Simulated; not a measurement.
Ti I, configuration [Ar] 3d2 4s2 (the NIST ground configuration). Calculated with a radial shooting solver on a logarithmic mesh with Libxc functionals: non-relativistic Kohn-Sham, LDA (Slater exchange, Perdew-Wang correlation), spin-polarised, spherical densities, point nucleus; open shells are filled with parallel spins first.

Normalised radial functions P(r) = r R(r), r in bohr:

```
   r/bohr * 4p up (the largest magnitude, 0.491, reaches the edge; | marks zero)
 0.004606                             *
 0.006094                             *
 0.008064                             *
  0.01067                             *
  0.01412                             *
  0.01883                             *
  0.02491                             |*
  0.03296                             |*
  0.04361                             | *
  0.05771                             |  *
  0.07635                             |   *
    0.101                             |    *
   0.1347                             |     *
   0.1783                             |     *
   0.2359                             |    *
   0.3121                             | *
    0.413                           * |
   0.5464                     *       |
    0.723                  *          |
   0.9643                    *        |
    1.276                          *  |
    1.688                             |      *
    2.234                             |                 *
    2.955                             |                        *
     3.91                             |                          *
    5.174                             |                      *
    6.901                             |              *
     9.13                             |       *
    12.08                             |  *
    15.98                             |*
```

4p up (empty): eigenvalue -1.649 eV, 2 radial nodes at r = 0.362, 1.39 bohr, <r> = 4.68 bohr, 90 % of the charge inside 7.24 bohr.

The calculation behind this took 0.12 s of wall time on one thread (processor not recorded).
